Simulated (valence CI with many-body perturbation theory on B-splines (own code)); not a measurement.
## Og CXIII: electric-dipole lines

Level of theory: configuration interaction combined with many-body perturbation theory (CI+MBPT): four valence electrons over a frozen Dirac-Fock core [He], radial functions for each j: 11 s, 11 p, 9 d, 7 f, 5 g, 2 h, 1 i, with the one-electron correlation potential Σ1, the two-electron term Σ2, the three-electron term Σ3, Breit, model QED; selected CI, second order for the rest (own B-spline code, finite nucleus).

The last digits are not significant, and no measured levels were compared; by estimate large intervals hold to a few tenths of a per cent, small ones and those within an open d or f shell to about a per cent. Among the levels kept, up to 300 cm⁻¹ of a level comes from second order outside the variational space, and about a tenth of that is noise between levels of different J, which matters for small intervals. The start configuration was taken from a lighter ion of the sequence.

Lines 1 to 50 of 236 in falling wavelength, among levels below 49538 eV, chosen from the strongest by gf and those to the six lowest levels. Wavelengths and rates use the calculated energies. Electric multipoles are in the length gauge, E1 and E2 with the static RPA response of the core. Weak lines are less certain than strong ones. Lines between different terms over intervals too small for the method are left out, as are lines whose strength nearly cancels. The highest levels of a list are the least certain.

Levels are named by their leading jj configuration (3d3/2^4 stands for four electrons in 3d with j = 3/2), which in mixed levels can hold well under half, so a name can repeat and another be missing. Letters in brackets count levels of one name in rising energy.

```tsv
λ vac (Å)	Upper	Lower	A (s⁻¹)	S (a.u.)
795.7	(2s 2p1/2^2 3p1/2) J=1	(2s 2p1/2^2 3s) J=0	2.42e+06	1.81e-03
725.1	(2s 2p1/2^2 4p1/2) J=1	(2s 2p1/2^2 4s) J=0	1.53e+07	8.65e-03
337.1	(2s^2 2p1/2 4p1/2) J=1	(2s^2 2p1/2 4s) J=1	3.07e+08	1.74e-02
309.1	(2s^2 2p1/2 4p1/2) J=1	(2s^2 2p1/2 4s) J=0	1.99e+08	8.72e-03
281.3	(2s 2p1/2^2 4p1/2) J=0	(2s 2p1/2^2 4s) J=1	8.08e+08	8.87e-03
268.7	(2s 2p1/2^2 4p1/2) J=1	(2s 2p1/2^2 4s) J=1	6.22e+08	1.79e-02
156.5	(2s^2 2p1/2 4p1/2) J=0	(2s^2 2p1/2 4s) J=1	4.78e+09	9.06e-03
128.6	(2s 2p1/2^2 3d3/2) J=2	(2s 2p1/2^2 3p3/2) J=1	4.41e+07	2.32e-04
125.7	(2s 2p1/2^2 3d3/2) J=1	(2s 2p1/2^2 3p3/2) J=1	3.85e+08	1.13e-03
122.6	(2s^2 2p1/2 3p1/2) J=1	(2s^2 2p1/2 3s) J=1	1.56e+09	4.27e-03
122.6	(2s^2 2p1/2 3p1/2) J=1	(2s^2 2p1/2 3s) J=0	7.87e+08	2.15e-03
111.4	(2s^2 2p1/2 3d3/2) J=2	(2s^2 2p1/2 3p3/2) J=1	6.57e+07	2.24e-04
106.6	(2s^2 2p1/2 3d3/2) J=2	(2s^2 2p1/2 3p3/2) J=2	6.37e+08	1.91e-03
105.6	(2s 2p1/2^2 3d3/2) J=2	(2s 2p1/2^2 3p3/2) J=2	6.94e+08	2.02e-03
103.6	(2s 2p1/2^2 3d3/2) J=1	(2s 2p1/2^2 3p3/2) J=2	1.27e+08	2.10e-04
95.62	(2s 2p1/2^2 3p1/2) J=1	(2s 2p1/2^2 3s) J=1	3.67e+09	4.74e-03
91.99	(2s^2 2p1/2 3d3/2) J=1	(2s^2 2p1/2 3p3/2) J=1	8.87e+08	1.02e-03
88.71	(2s^2 2p1/2 3d3/2) J=1	(2s^2 2p1/2 3p3/2) J=2	1.46e+08	1.51e-04
85.83	(2s 2p1/2^2 3p1/2) J=0	(2s 2p1/2^2 3s) J=1	7.36e+09	2.30e-03
50.49	(2s^2 2p1/2 3p1/2) J=0	(2s^2 2p1/2 3s) J=1	4.10e+10	2.60e-03
49.76	(2s 2p1/2 2p3/2^2) J=2 [a]	(2s^2 2p3/2^2) J=2	7.01e+08	2.13e-04
44.92	(2s 2p1/2 2p3/2^2) J=3	(2s^2 2p3/2^2) J=2	2.92e+09	9.16e-04
42.37	(2s 2p1/2^2 3p1/2) J=1	(2s^2 2p1/2 3p1/2) J=0	5.22e+09	5.87e-04
39.62	(2p1/2 2p3/2^3) J=1	(2s 2p3/2^3) J=1	1.48e+09	1.36e-04
39.07	(2p1/2 2p3/2^3) J=2	(2s 2p3/2^3) J=1	4.61e+09	6.79e-04
33.89	(2s 2p1/2 2p3/2^2) J=1 [a]	(2s^2 2p3/2^2) J=0	5.71e+09	3.29e-04
33.67	(2s 2p1/2 2p3/2^2) J=1 [b]	(2s^2 2p3/2^2) J=0	1.07e+09	6.08e-05
33.65	(2s 2p1/2^2 4p1/2) J=1	(2s^2 2p1/2 4p1/2) J=0	5.53e+09	3.12e-04
31.90	(2s 2p1/2^2 3d3/2) J=2	(2s^2 2p1/2 3d3/2) J=1	7.99e+09	6.40e-04
31.71	(2s 2p1/2^2 3d3/2) J=1	(2s^2 2p1/2 3d3/2) J=1	1.52e+09	7.18e-05
31.42	(2s 2p1/2^2 3d5/2) J=3	(2s^2 2p1/2 3d5/2) J=2	1.19e+10	1.27e-03
31.40	(2s 2p1/2^2 3d5/2) J=3	(2s^2 2p1/2 3d5/2) J=3	7.62e+09	8.15e-04
30.88	(2s 2p1/2^2 4s) J=1	(2s^2 2p1/2 4s) J=1	1.05e+10	4.60e-04
30.62	(2s 2p1/2^2 4s) J=1	(2s^2 2p1/2 4s) J=0	2.23e+09	9.46e-05
30.53	(2s 2p1/2^2 3p3/2) J=2	(2s^2 2p1/2 3p3/2) J=1	7.80e+09	5.48e-04
30.35	(2s 2p1/2^2 3s) J=1	(2s^2 2p1/2 3s) J=1	1.17e+10	4.86e-04
30.34	(2s 2p1/2^2 3s) J=1	(2s^2 2p1/2 3s) J=0	2.52e+09	1.04e-04
30.32	(2s 2p1/2^2 4p1/2) J=0	(2s^2 2p1/2 4p1/2) J=1	3.08e+10	4.24e-04
30.17	(2s 2p1/2^2 4p1/2) J=1	(2s^2 2p1/2 4p1/2) J=1	1.17e+10	4.77e-04
30.16	(2s 2p1/2^2 3p3/2) J=2	(2s^2 2p1/2 3p3/2) J=2	9.26e+09	6.27e-04
30.08	(2s 2p1/2^2 3d3/2) J=2	(2s^2 2p1/2 3d3/2) J=2	9.13e+09	6.13e-04
29.91	(2s 2p1/2^2 3d3/2) J=1	(2s^2 2p1/2 3d3/2) J=2	1.78e+10	7.04e-04
29.53	(2s 2p1/2^2 3d5/2) J=2	(2s^2 2p1/2 3d5/2) J=2	3.85e+09	2.45e-04
29.52	(2s 2p1/2^2 3d5/2) J=2	(2s^2 2p1/2 3d5/2) J=3	1.78e+10	1.13e-03
29.03	(2s 2p1/2^2 3p3/2) J=1	(2s^2 2p1/2 3p3/2) J=1	4.70e+09	1.70e-04
28.86	(2s 2p1/2^2 2p3/2) J=2	(2s^2 2p1/2 2p3/2) J=2	1.11e+10	6.60e-04
28.79	(2s 2p1/2^2 4s) J=0	(2s^2 2p1/2 4s) J=1	1.43e+10	1.69e-04
28.70	(2s 2p1/2^2 3p3/2) J=1	(2s^2 2p1/2 3p3/2) J=2	1.94e+10	6.80e-04
28.55	(2s 2p1/2^2 2p3/2) J=2	(2s^2 2p1/2 2p3/2) J=1	1.18e+10	6.76e-04
28.36	(2s 2p1/2^2 3p1/2) J=1	(2s^2 2p1/2 3p1/2) J=1	1.52e+10	5.12e-04
```

Cost: the run behind this needed 2.8 min (wall time) on one thread of Arm Neoverse V1. The host was shared with other jobs.
